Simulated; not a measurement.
Question: All-electron calculation, non-relativistic Kohn-Sham, LDA (Slater exchange, Perdew-Wang correlation), spin-polarised, spherical densities, point nucleus; open shells are filled with parallel spins first (spin-orbit coupling, left out, can overturn this in heavy ions). Program: a radial shooting solver on a logarithmic mesh with Libxc functionals. Response by self-consistent Sternheimer equations with the Hartree and adiabatic LDA kernel. For heavy and open-shell atoms this level of theory can miss by tens of per cent. Rank Th3+, Gd+, Bi+, Ca, Gd2+ (NIST ground configurations) by static dipole polarisability, largest first.

Answer: Ca 148.6, Gd+ 78.20, Bi+ 30.65, Gd2+ 12.37, Th3+ 10.79 bohr^3.

Run times: 5 timed runs behind this took 1.2 to 3.4 s of wall time each (median 2.3 s), on one thread (processor not recorded).
